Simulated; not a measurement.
## Molecular dynamics of Cl$_{2}$H$_{2}$OSn

Input:

```yaml
crystal:
  periodic: [false, false, false]
  atoms:
    - { symbol: Sn, position_ang: [-0.157937, 0.080028, -0.063735] }
    - { symbol: O, position_ang: [-0.466272, 0.210711, 1.883072] }
    - { symbol: H, position_ang: [-0.138638, -0.55934, 2.371145] }
    - { symbol: Cl, position_ang: [2.152663, -0.175138, -0.456551] }
    - { symbol: H, position_ang: [-0.78221, 1.489491, -0.787393] }
    - { symbol: Cl, position_ang: [-1.199105, -1.873952, -0.873837] }
basis:
  gaussian: { orbitals: def2-SVP }
hamiltonian:
  xc: b3lyp
md:
  timestep: 0.5
  n_steps: 150
  ensemble: nve
  temperature: 300.0
  initial_velocities: maxwell_boltzmann
  seed: 90414
```

Run as:

```bash
$ dft run input.yaml --threads 1 --pin off --max-ram 2048MiB --backend cpu --events-out ev --progress --plain --runs-dir out
```

It starts from a relaxed structure.

Output, in part (one step line in 2, the closing report, with atoms numbered from 0):

```
md step     0: t =     0.00 fs  T =   300.0 K  F+E_penalty+E_count = -32951.95771195 eV  E_kin = 0.155112 eV  conserved = -32951.80259995 eV  (25 SCF iters)
md step     2: t =     1.00 fs  T =   260.0 K  F+E_penalty+E_count = -32951.93626546 eV  E_kin = 0.134418 eV  conserved = -32951.80184780 eV  (32 SCF iters)
md step     4: t =     2.00 fs  T =   203.8 K  F+E_penalty+E_count = -32951.90652755 eV  E_kin = 0.105392 eV  conserved = -32951.80113600 eV  (24 SCF iters)
md step     6: t =     3.00 fs  T =   209.4 K  F+E_penalty+E_count = -32951.90954346 eV  E_kin = 0.108270 eV  conserved = -32951.80127330 eV  (24 SCF iters)
md step     8: t =     4.00 fs  T =   261.3 K  F+E_penalty+E_count = -32951.93723932 eV  E_kin = 0.135124 eV  conserved = -32951.80211548 eV  (32 SCF iters)
md step    10: t =     5.00 fs  T =   271.0 K  F+E_penalty+E_count = -32951.94264150 eV  E_kin = 0.140124 eV  conserved = -32951.80251783 eV  (31 SCF iters)
md step    12: t =     6.00 fs  T =   209.5 K  F+E_penalty+E_count = -32951.90975563 eV  E_kin = 0.108340 eV  conserved = -32951.80141561 eV  (29 SCF iters)
md step    14: t =     7.00 fs  T =   189.3 K  F+E_penalty+E_count = -32951.89887551 eV  E_kin = 0.097899 eV  conserved = -32951.80097649 eV  (22 SCF iters)
md step    16: t =     8.00 fs  T =   249.9 K  F+E_penalty+E_count = -32951.93148661 eV  E_kin = 0.129224 eV  conserved = -32951.80226294 eV  (32 SCF iters)
md step    18: t =     9.00 fs  T =   268.4 K  F+E_penalty+E_count = -32951.94124572 eV  E_kin = 0.138768 eV  conserved = -32951.80247801 eV  (32 SCF iters)
md step    20: t =    10.00 fs  T =   210.3 K  F+E_penalty+E_count = -32951.91030870 eV  E_kin = 0.108709 eV  conserved = -32951.80160006 eV  (32 SCF iters)
md step    22: t =    11.00 fs  T =   162.5 K  F+E_penalty+E_count = -32951.88506967 eV  E_kin = 0.083996 eV  conserved = -32951.80107386 eV  (23 SCF iters)
md step    24: t =    12.00 fs  T =   183.6 K  F+E_penalty+E_count = -32951.89638073 eV  E_kin = 0.094942 eV  conserved = -32951.80143894 eV  (24 SCF iters)
md step    26: t =    13.00 fs  T =   233.0 K  F+E_penalty+E_count = -32951.92281171 eV  E_kin = 0.120493 eV  conserved = -32951.80231899 eV  (32 SCF iters)
md step    28: t =    14.00 fs  T =   221.6 K  F+E_penalty+E_count = -32951.91690555 eV  E_kin = 0.114552 eV  conserved = -32951.80235397 eV  (32 SCF iters)
md step    30: t =    15.00 fs  T =   158.7 K  F+E_penalty+E_count = -32951.88316225 eV  E_kin = 0.082063 eV  conserved = -32951.80109919 eV  (32 SCF iters)
md step    32: t =    16.00 fs  T =   166.1 K  F+E_penalty+E_count = -32951.88715759 eV  E_kin = 0.085904 eV  conserved = -32951.80125400 eV  (24 SCF iters)
md step    34: t =    17.00 fs  T =   229.2 K  F+E_penalty+E_count = -32951.92100529 eV  E_kin = 0.118515 eV  conserved = -32951.80248997 eV  (32 SCF iters)
md step    36: t =    18.00 fs  T =   225.1 K  F+E_penalty+E_count = -32951.91864721 eV  E_kin = 0.116367 eV  conserved = -32951.80227978 eV  (28 SCF iters)
md step    38: t =    19.00 fs  T =   161.9 K  F+E_penalty+E_count = -32951.88511545 eV  E_kin = 0.083734 eV  conserved = -32951.80138149 eV  (32 SCF iters)
md step    40: t =    20.00 fs  T =   132.9 K  F+E_penalty+E_count = -32951.86979098 eV  E_kin = 0.068714 eV  conserved = -32951.80107681 eV  (24 SCF iters)
md step    42: t =    21.00 fs  T =   172.2 K  F+E_penalty+E_count = -32951.89071023 eV  E_kin = 0.089057 eV  conserved = -32951.80165333 eV  (24 SCF iters)
md step    44: t =    22.00 fs  T =   216.4 K  F+E_penalty+E_count = -32951.91438160 eV  E_kin = 0.111902 eV  conserved = -32951.80247946 eV  (32 SCF iters)
md step    46: t =    23.00 fs  T =   185.9 K  F+E_penalty+E_count = -32951.89823954 eV  E_kin = 0.096142 eV  conserved = -32951.80209774 eV  (32 SCF iters)
md step    48: t =    24.00 fs  T =   130.8 K  F+E_penalty+E_count = -32951.86855935 eV  E_kin = 0.067652 eV  conserved = -32951.80090754 eV  (22 SCF iters)
md step    50: t =    25.00 fs  T =   162.7 K  F+E_penalty+E_count = -32951.88572950 eV  E_kin = 0.084124 eV  conserved = -32951.80160554 eV  (28 SCF iters)
md step    52: t =    26.00 fs  T =   217.2 K  F+E_penalty+E_count = -32951.91491337 eV  E_kin = 0.112312 eV  conserved = -32951.80260131 eV  (32 SCF iters)
md step    54: t =    27.00 fs  T =   189.7 K  F+E_penalty+E_count = -32951.90015380 eV  E_kin = 0.098092 eV  conserved = -32951.80206167 eV  (32 SCF iters)
md step    56: t =    28.00 fs  T =   124.5 K  F+E_penalty+E_count = -32951.86559902 eV  E_kin = 0.064374 eV  conserved = -32951.80122477 eV  (28 SCF iters)
md step    58: t =    29.00 fs  T =   111.2 K  F+E_penalty+E_count = -32951.85862256 eV  E_kin = 0.057476 eV  conserved = -32951.80114620 eV  (24 SCF iters)
md step    60: t =    30.00 fs  T =   158.6 K  F+E_penalty+E_count = -32951.88390020 eV  E_kin = 0.082003 eV  conserved = -32951.80189678 eV  (32 SCF iters)
md step    62: t =    31.00 fs  T =   185.8 K  F+E_penalty+E_count = -32951.89862414 eV  E_kin = 0.096062 eV  conserved = -32951.80256253 eV  (32 SCF iters)
md step    64: t =    32.00 fs  T =   134.1 K  F+E_penalty+E_count = -32951.87109549 eV  E_kin = 0.069342 eV  conserved = -32951.80175314 eV  (29 SCF iters)
md step    66: t =    33.00 fs  T =    91.9 K  F+E_penalty+E_count = -32951.84837432 eV  E_kin = 0.047498 eV  conserved = -32951.80087626 eV  (22 SCF iters)
md step    68: t =    34.00 fs  T =   139.0 K  F+E_penalty+E_count = -32951.87389135 eV  E_kin = 0.071891 eV  conserved = -32951.80200016 eV  (29 SCF iters)
md step    70: t =    35.00 fs  T =   171.0 K  F+E_penalty+E_count = -32951.89099063 eV  E_kin = 0.088413 eV  conserved = -32951.80257758 eV  (32 SCF iters)
md step    72: t =    36.00 fs  T =   119.6 K  F+E_penalty+E_count = -32951.86362540 eV  E_kin = 0.061847 eV  conserved = -32951.80177819 eV  (32 SCF iters)
md step    74: t =    37.00 fs  T =    60.0 K  F+E_penalty+E_count = -32951.83211095 eV  E_kin = 0.031021 eV  conserved = -32951.80108976 eV  (24 SCF iters)
md step    76: t =    38.00 fs  T =    67.7 K  F+E_penalty+E_count = -32951.83627432 eV  E_kin = 0.034990 eV  conserved = -32951.80128463 eV  (27 SCF iters)
md step    78: t =    39.00 fs  T =   120.8 K  F+E_penalty+E_count = -32951.86461018 eV  E_kin = 0.062442 eV  conserved = -32951.80216867 eV  (32 SCF iters)
md step    80: t =    40.00 fs  T =   126.9 K  F+E_penalty+E_count = -32951.86812223 eV  E_kin = 0.065614 eV  conserved = -32951.80250850 eV  (31 SCF iters)
md step    82: t =    41.00 fs  T =    64.3 K  F+E_penalty+E_count = -32951.83457973 eV  E_kin = 0.033250 eV  conserved = -32951.80132987 eV  (29 SCF iters)
md step    84: t =    42.00 fs  T =    51.1 K  F+E_penalty+E_count = -32951.82747492 eV  E_kin = 0.026436 eV  conserved = -32951.80103847 eV  (21 SCF iters)
md step    86: t =    43.00 fs  T =   113.3 K  F+E_penalty+E_count = -32951.86094813 eV  E_kin = 0.058593 eV  conserved = -32951.80235553 eV  (32 SCF iters)
md step    88: t =    44.00 fs  T =   124.4 K  F+E_penalty+E_count = -32951.86674277 eV  E_kin = 0.064318 eV  conserved = -32951.80242489 eV  (32 SCF iters)
md step    90: t =    45.00 fs  T =    64.2 K  F+E_penalty+E_count = -32951.83467656 eV  E_kin = 0.033177 eV  conserved = -32951.80149965 eV  (32 SCF iters)
md step    92: t =    46.00 fs  T =    25.7 K  F+E_penalty+E_count = -32951.81433836 eV  E_kin = 0.013297 eV  conserved = -32951.80104105 eV  (24 SCF iters)
md step    94: t =    47.00 fs  T =    60.3 K  F+E_penalty+E_count = -32951.83267367 eV  E_kin = 0.031158 eV  conserved = -32951.80151596 eV  (24 SCF iters)
md step    96: t =    48.00 fs  T =   115.0 K  F+E_penalty+E_count = -32951.86190482 eV  E_kin = 0.059483 eV  conserved = -32951.80242194 eV  (32 SCF iters)
md step    98: t =    49.00 fs  T =   100.0 K  F+E_penalty+E_count = -32951.85398252 eV  E_kin = 0.051704 eV  conserved = -32951.80227820 eV  (32 SCF iters)
md step   100: t =    50.00 fs  T =    42.4 K  F+E_penalty+E_count = -32951.82291052 eV  E_kin = 0.021913 eV  conserved = -32951.80099751 eV  (32 SCF iters)
md step   102: t =    51.00 fs  T =    63.8 K  F+E_penalty+E_count = -32951.83440961 eV  E_kin = 0.032980 eV  conserved = -32951.80142956 eV  (24 SCF iters)
md step   104: t =    52.00 fs  T =   124.7 K  F+E_penalty+E_count = -32951.86706587 eV  E_kin = 0.064496 eV  conserved = -32951.80256989 eV  (32 SCF iters)
md step   106: t =    53.00 fs  T =   109.3 K  F+E_penalty+E_count = -32951.85866182 eV  E_kin = 0.056504 eV  conserved = -32951.80215810 eV  (32 SCF iters)
md step   108: t =    54.00 fs  T =    46.9 K  F+E_penalty+E_count = -32951.82553406 eV  E_kin = 0.024261 eV  conserved = -32951.80127270 eV  (31 SCF iters)
md step   110: t =    55.00 fs  T =    31.0 K  F+E_penalty+E_count = -32951.81713842 eV  E_kin = 0.016039 eV  conserved = -32951.80109905 eV  (20 SCF iters)
md step   112: t =    56.00 fs  T =    81.3 K  F+E_penalty+E_count = -32951.84381476 eV  E_kin = 0.042022 eV  conserved = -32951.80179298 eV  (32 SCF iters)
md step   114: t =    57.00 fs  T =   122.0 K  F+E_penalty+E_count = -32951.86560911 eV  E_kin = 0.063060 eV  conserved = -32951.80254948 eV  (28 SCF iters)
md step   116: t =    58.00 fs  T =    83.1 K  F+E_penalty+E_count = -32951.84485772 eV  E_kin = 0.042940 eV  conserved = -32951.80191738 eV  (32 SCF iters)
md step   118: t =    59.00 fs  T =    37.1 K  F+E_penalty+E_count = -32951.82007911 eV  E_kin = 0.019205 eV  conserved = -32951.80087374 eV  (24 SCF iters)
md step   120: t =    60.00 fs  T =    80.6 K  F+E_penalty+E_count = -32951.84350855 eV  E_kin = 0.041679 eV  conserved = -32951.80182998 eV  (32 SCF iters)
md step   122: t =    61.00 fs  T =   125.3 K  F+E_penalty+E_count = -32951.86735274 eV  E_kin = 0.064762 eV  conserved = -32951.80259067 eV  (32 SCF iters)
md step   124: t =    62.00 fs  T =    86.8 K  F+E_penalty+E_count = -32951.84677293 eV  E_kin = 0.044884 eV  conserved = -32951.80188905 eV  (32 SCF iters)
md step   126: t =    63.00 fs  T =    28.5 K  F+E_penalty+E_count = -32951.81586167 eV  E_kin = 0.014731 eV  conserved = -32951.80113100 eV  (24 SCF iters)
md step   128: t =    64.00 fs  T =    32.7 K  F+E_penalty+E_count = -32951.81811713 eV  E_kin = 0.016913 eV  conserved = -32951.80120388 eV  (24 SCF iters)
md step   130: t =    65.00 fs  T =    91.3 K  F+E_penalty+E_count = -32951.84924366 eV  E_kin = 0.047211 eV  conserved = -32951.80203289 eV  (31 SCF iters)
md step   132: t =    66.00 fs  T =   115.9 K  F+E_penalty+E_count = -32951.86248013 eV  E_kin = 0.059927 eV  conserved = -32951.80255351 eV  (32 SCF iters)
md step   134: t =    67.00 fs  T =    64.2 K  F+E_penalty+E_count = -32951.83476888 eV  E_kin = 0.033208 eV  conserved = -32951.80156082 eV  (28 SCF iters)
md step   136: t =    68.00 fs  T =    39.7 K  F+E_penalty+E_count = -32951.82146059 eV  E_kin = 0.020526 eV  conserved = -32951.80093456 eV  (23 SCF iters)
md step   138: t =    69.00 fs  T =    99.3 K  F+E_penalty+E_count = -32951.85349770 eV  E_kin = 0.051351 eV  conserved = -32951.80214671 eV  (32 SCF iters)
md step   140: t =    70.00 fs  T =   128.7 K  F+E_penalty+E_count = -32951.86906010 eV  E_kin = 0.066569 eV  conserved = -32951.80249126 eV  (32 SCF iters)
md step   142: t =    71.00 fs  T =    81.6 K  F+E_penalty+E_count = -32951.84383088 eV  E_kin = 0.042186 eV  conserved = -32951.80164468 eV  (32 SCF iters)
md step   144: t =    72.00 fs  T =    40.1 K  F+E_penalty+E_count = -32951.82180250 eV  E_kin = 0.020742 eV  conserved = -32951.80106097 eV  (25 SCF iters)
md step   146: t =    73.00 fs  T =    68.9 K  F+E_penalty+E_count = -32951.83700594 eV  E_kin = 0.035645 eV  conserved = -32951.80136068 eV  (24 SCF iters)
md step   148: t =    74.00 fs  T =   134.4 K  F+E_penalty+E_count = -32951.87172563 eV  E_kin = 0.069472 eV  conserved = -32951.80225382 eV  (32 SCF iters)
md step   150: t =    75.00 fs  T =   144.1 K  F+E_penalty+E_count = -32951.87694814 eV  E_kin = 0.074493 eV  conserved = -32951.80245531 eV  (28 SCF iters)
Total energy: -32951.87718717 eV, -1210.9591510438 hartree
Atom 0 at    -0.138883     0.019346    -0.048045 Å, force    -0.335941     0.901142    -0.021559 eV/Å
Atom 1 at    -0.489093     0.371839     1.885651 Å, force    -0.173051     0.252032    -0.857138 eV/Å
Atom 2 at    -0.125635    -0.292159     2.466072 Å, force     0.303555    -0.564798     0.527488 eV/Å
Atom 3 at     2.182744    -0.083917    -0.461887 Å, force    -0.064158    -0.173737     0.073817 eV/Å
Atom 4 at    -0.818167     1.386384    -0.856246 Å, force     0.168948    -0.172345     0.148872 eV/Å
Atom 5 at    -1.282039    -1.839354    -0.922949 Å, force     0.100646    -0.242294     0.128520 eV/Å
Dipole moment:    -0.013463     0.024599     0.134148 e Å
```

All steps were run. The conserved energy stayed within 0.29 meV per atom of its start (net change 0.024 meV per atom), so the integration is sound. A run of 0.075 ps of so small a system gives no equilibrium averages.

The same pairs are bonded in the first frame and the last. Pairs count as bonded within 1.25 times the sum of covalent radii (0.12 Å more for H–H).

Last frame:

```xyz
6
Properties=species:S:1:pos:R:3
Sn -0.139 0.019 -0.048
O -0.489 0.372 1.886
H -0.126 -0.292 2.466
Cl 2.183 -0.084 -0.462
H -0.818 1.386 -0.856
Cl -1.282 -1.839 -0.923
```

Run time: 10 min on 1 thread of Arm Neoverse V1 (shared host), peak memory 0.19 GiB.
